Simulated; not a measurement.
Vertical singlet–triplet gap (eV) of eight silicon and germanium compounds: PBE beside PBE0, computed with an electronic-structure code for isolated molecules in the bases named; differences from unrounded values. The eight are the first of their class met in an unordered collection, after screening for sound electronic states; none was chosen by its value. Functionals give these values as differences of separate SCF runs (ΔSCF), EOM-CCSD as a root; each molecule has one DFT geometry for both levels.

| molecule | basis | PBE0 |
|---|---|---|
| C2H3Cl2FSi, SMILES FC([SiH3])=C(Cl)Cl | def2-SVPD | 3.57 |
| CH3ClF2OSi, SMILES [Si](F)(Cl)(F)CO | def2-SVPD | 6.49 |
| FH7Si3, SMILES [SiH3][SiH]([SiH3])F | def2-SVPD | 5.01 |
| Ge(F)2(OH)(NH2) (F2GeH3NO), SMILES [Ge]([F])([F])([NH2])[OH] | def2-SVPD | 6.17 |
| C4H7ClSi, SMILES C[SiH2]C=C=CCl | def2-SVPD | 3.91 |
| Si(OMe)(SiH3) (CH6OSi2), SMILES CO[Si][SiH3] (connectivity only; charge and spin as stated), neutral, multiplicity 1 | def2-SVPD | 1.34 |
| C₅H₁₀Si, SMILES C=C[SiH2]/C=C/C | def2-SVPD | 4.09 |
| C4H5NSi, SMILES [SiH2]1CC=C1C#N | def2-SVPD | 3.55 |

Question: Estimate the PBE values and say how PBE differs from PBE0 over the set. (The exact figures need the calculation; the answer reports its results.)

Answer: 
```tsv
molecule	PBE	difference
C2H3Cl2FSi, SMILES FC([SiH3])=C(Cl)Cl	3.62	0.05
CH3ClF2OSi, SMILES [Si](F)(Cl)(F)CO	6.07	-0.43
FH7Si3, SMILES [SiH3][SiH]([SiH3])F	4.71	-0.30
Ge(F)2(OH)(NH2) (F2GeH3NO), SMILES [Ge]([F])([F])([NH2])[OH]	5.71	-0.45
C4H7ClSi, SMILES C[SiH2]C=C=CCl	3.72	-0.20
Si(OMe)(SiH3) (CH6OSi2), SMILES CO[Si][SiH3] (connectivity only; charge and spin as stated), neutral, multiplicity 1	1.39	0.05
C₅H₁₀Si, SMILES C=C[SiH2]/C=C/C	4.16	0.07
C4H5NSi, SMILES [SiH2]1CC=C1C#N	3.60	0.05
```
PBE lies below PBE0 in 4 and above it in 4 of the eight; the mean signed difference is -0.14 and the largest -0.45 eV.
